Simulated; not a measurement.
The same group exchange along the group F, Cl, I.

Isolated molecules relaxed with PBE0-D4/def2-TZVP; ΔE leaves out vibrations. CBS: MP2 limit from def2 TZ/QZ plus the TZ coupled-cluster correction, frozen cores. This one scheme is used for every species. DFT in def2-TZVPP. Elements past krypton have def2 core potentials. For I, Te outer-core shells are correlated without core-valence functions, which leaves a few kJ/mol of doubt a bond. Each species was taken in one conformer, which may not be the lowest.

```tsv
reaction	revPBE-D4 (kcal/mol)	CCSD(T)/CBS(def2) (kcal/mol)
`FC[TeH]` + `BC=O` → `O=CB[TeH]` + fluoromethane	-28.0	-29.9
`ClC[TeH]` + `BC=O` → `O=CB[TeH]` + `CCl`	-30.8	-31.3
`[TeH]CI` + `BC=O` → `O=CB[TeH]` + `CI`	-30.1	-30.3
```

Largest T1 diagnostic: 0.021, for `BC=O`.

Wall times of runs on species here: PBE0-D4/def2-TZVP vibrational analysis (8 runs), 7.5 s to 3 min each. They ran on 2 to 4 threads of various AMD EPYC, Arm Neoverse and Intel Xeon processors (where recorded). Some shared hosts; development build.
